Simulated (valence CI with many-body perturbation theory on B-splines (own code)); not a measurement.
**Forbidden lines of Ts XIV**

Computed by relativistic CI+MBPT: four valence electrons over a frozen Dirac-Fock core [Rn] 5f14, radial functions for each j: 9 s, 9 p, 10 d, 8 f, 5 g, 3 h, 1 i, with the one-electron correlation potential Σ1 (screened to all orders), the two-electron term Σ2, the three-electron term Σ3, Breit, model QED; selected single and double excitations, second order for the rest (own B-spline code, finite nucleus).

No measured levels were compared; by estimate terms of the open shell hold to 2 to 4 % of their energy, and close levels can change places. Core correlation moves these levels by up to 16000 cm⁻¹, and in measured spectra 5 to 20 % of such shifts remained as error; rates that hang on mixing are uncertain with them. The list stops below the first excitations out of the core. The start configuration was taken from a lighter ion of the sequence.

Lines 1 to 50 of 120 in falling wavelength, among levels below 393190 cm⁻¹, chosen from the decays that carry over 1 % of a level's rate. Wavelengths and rates use the calculated energies, so an error of 3000 cm⁻¹ moves a line at 2262 nm by 68 % and its rate by three times that or more. Electric multipoles are in the length gauge, E1 and E2 with the static RPA response of the core. Weak lines are less certain than strong ones. Lines between different terms over intervals too small for the method are left out, as are lines whose strength nearly cancels.

Levels are named by their leading jj configuration (3d3/2^4 stands for four electrons in 3d with j = 3/2), which in mixed levels can hold well under half, so a name can repeat and another be missing. Letters in brackets count levels of one name in rising energy.

```
λ vac (nm)                      Upper                      Lower  Type   A (s⁻¹)  Branch %
      2262        (6d3/2^3 6d5/2) J=3        (6d3/2^3 6d5/2) J=2    M1  1.13e+00      47.5
      2186      (6d3/2^2 6d5/2^2) J=6      (6d3/2^2 6d5/2^2) J=5    M1  6.96e-01      13.9
      1925        (6d3/2^3 6d5/2) J=3        (6d3/2^3 6d5/2) J=4    M1  1.23e+00      51.8
     634.1  (6d3/2^2 6d5/2^2) J=4 [b]  (6d3/2^2 6d5/2^2) J=3 [a]    M1  2.50e+01       2.4
     609.6        (6d3/2^3 6d5/2) J=2        (6d3/2^3 6d5/2) J=1    M1  7.38e+01      74.3
     552.5  (6d3/2^2 6d5/2^2) J=2 [d]  (6d3/2^2 6d5/2^2) J=2 [c]    M1  4.84e+01       6.3
     495.9  (6d3/2^2 6d5/2^2) J=2 [b]  (6d3/2^2 6d5/2^2) J=2 [a]    M1  4.28e+01       2.9
     465.0  (6d3/2^2 6d5/2^2) J=4 [c]  (6d3/2^2 6d5/2^2) J=3 [b]    M1  2.33e+01       1.2
     428.2        (6d3/2 6d5/2^3) J=0    (6d3/2 6d5/2^3) J=1 [a]    M1  9.76e+01       1.8
     304.3  (6d3/2^2 6d5/2^2) J=2 [d]  (6d3/2^2 6d5/2^2) J=2 [b]    M1  4.29e+01       5.6
     292.3  (6d3/2^2 6d5/2^2) J=2 [d]  (6d3/2^2 6d5/2^2) J=3 [b]    M1  1.77e+01       2.3
     279.7    (6d3/2 6d5/2^3) J=1 [b]  (6d3/2^2 6d5/2^2) J=0 [b]    M1  3.65e+02       4.0
     272.5  (6d3/2^2 6d5/2^2) J=4 [c]  (6d3/2^2 6d5/2^2) J=4 [a]    M1  1.32e+02       6.7
     270.2    (6d3/2 6d5/2^3) J=3 [b]  (6d3/2^2 6d5/2^2) J=2 [d]    M1  1.19e+02       1.7
     256.6    (6d3/2 6d5/2^3) J=2 [b]    (6d3/2 6d5/2^3) J=3 [a]    M1  1.12e+02       1.6
     253.4  (6d3/2^2 6d5/2^2) J=2 [d]      (6d3/2^2 6d5/2^2) J=1    M1  1.16e+01       1.5
     215.3  (6d3/2^2 6d5/2^2) J=2 [a]        (6d3/2^3 6d5/2) J=3    M1  9.38e+01       1.2
     207.1  (6d3/2^2 6d5/2^2) J=2 [d]  (6d3/2^2 6d5/2^2) J=3 [a]    M1  3.84e+01       5.0
     199.8  (6d3/2^2 6d5/2^2) J=4 [a]        (6d3/2^3 6d5/2) J=3    M1  4.90e+02      10.9
     196.6  (6d3/2^2 6d5/2^2) J=2 [a]        (6d3/2^3 6d5/2) J=2    M1  1.32e+03      16.4
     195.4  (6d3/2^2 6d5/2^2) J=3 [a]        (6d3/2^3 6d5/2) J=3    M1  2.57e+03      56.7
     195.1    (6d3/2 6d5/2^3) J=3 [a]  (6d3/2^2 6d5/2^2) J=4 [b]    M1  3.87e+02       3.2
     194.1    (6d3/2 6d5/2^3) J=1 [b]  (6d3/2^2 6d5/2^2) J=2 [d]    M1  1.36e+03      15.1
     193.9    (6d3/2 6d5/2^3) J=3 [a]  (6d3/2^2 6d5/2^2) J=2 [b]    M1  1.19e+02       1.0
     193.2    (6d3/2 6d5/2^3) J=2 [a]  (6d3/2^2 6d5/2^2) J=2 [c]    M1  3.37e+02       3.5
     190.4    (6d3/2 6d5/2^3) J=3 [c]  (6d3/2^2 6d5/2^2) J=2 [d]    M1  4.41e+02       7.1
     181.5    (6d3/2 6d5/2^3) J=3 [b]  (6d3/2^2 6d5/2^2) J=2 [c]    M1  9.94e+01       1.4
     181.0  (6d3/2^2 6d5/2^2) J=0 [b]      (6d3/2^2 6d5/2^2) J=1    M1  1.24e+03      33.0
     181.0  (6d3/2^2 6d5/2^2) J=4 [a]        (6d3/2^3 6d5/2) J=4    M1  3.99e+03      89.0
     180.0        (6d3/2^3 6d5/2) J=1              (6d3/2^4) J=0    M1  4.37e+03     100.0
     179.8  (6d3/2^2 6d5/2^2) J=3 [a]        (6d3/2^3 6d5/2) J=2    M1  1.94e+03      42.8
     175.4    (6d3/2 6d5/2^3) J=1 [a]  (6d3/2^2 6d5/2^2) J=2 [b]    M1  5.34e+02       3.6
     173.3    (6d3/2 6d5/2^3) J=2 [b]  (6d3/2^2 6d5/2^2) J=2 [d]    M1  2.65e+02       3.9
     169.1        (6d3/2 6d5/2^3) J=5  (6d3/2^2 6d5/2^2) J=4 [b]    M1  2.10e+03      36.1
     165.4    (6d3/2 6d5/2^3) J=4 [a]      (6d3/2^2 6d5/2^2) J=5    M1  4.59e+02       4.4
     160.2      (6d3/2^2 6d5/2^2) J=5        (6d3/2^3 6d5/2) J=4    M1  2.37e+03      99.7
     157.2    (6d3/2 6d5/2^3) J=1 [a]      (6d3/2^2 6d5/2^2) J=1    M1  2.89e+03      19.4
     155.5        (6d3/2 6d5/2^3) J=5      (6d3/2^2 6d5/2^2) J=6    M1  1.09e+03      18.8
     155.2      (6d3/2^2 6d5/2^2) J=1        (6d3/2^3 6d5/2) J=2    M1  4.61e+03      98.0
     153.3    (6d3/2 6d5/2^3) J=3 [c]  (6d3/2^2 6d5/2^2) J=4 [c]    M1  2.65e+03      42.5
     153.2  (6d3/2^2 6d5/2^2) J=3 [b]        (6d3/2^3 6d5/2) J=3    M1  6.29e+02      19.5
     151.3        (6d3/2 6d5/2^3) J=6      (6d3/2^2 6d5/2^2) J=6    M1  2.25e+03      44.6
     150.4    (6d3/2 6d5/2^3) J=4 [a]  (6d3/2^2 6d5/2^2) J=3 [a]    M1  2.55e+03      24.2
     150.4    (6d3/2 6d5/2^3) J=2 [a]  (6d3/2^2 6d5/2^2) J=2 [b]    M1  2.38e+03      24.7
     150.1  (6d3/2^2 6d5/2^2) J=2 [b]        (6d3/2^3 6d5/2) J=3    M1  2.93e+01       2.0
     150.1  (6d3/2^2 6d5/2^2) J=2 [b]        (6d3/2^3 6d5/2) J=3    E2  2.07e+01       1.4
     149.5  (6d3/2^2 6d5/2^2) J=0 [a]        (6d3/2^3 6d5/2) J=1    M1  1.19e+04     100.0
     149.4  (6d3/2^2 6d5/2^2) J=4 [b]        (6d3/2^3 6d5/2) J=3    M1  9.59e+02      91.8
     149.3      (6d3/2^2 6d5/2^2) J=6        (6d3/2^3 6d5/2) J=4    E2  4.30e+00      86.1
     149.2    (6d3/2 6d5/2^3) J=3 [a]  (6d3/2^2 6d5/2^2) J=3 [a]    M1  4.23e+03      35.5
```

Time and hardware: the calculation behind this took 4.7 min (wall time) on one thread of Arm Neoverse V2. The host was shared with other jobs.
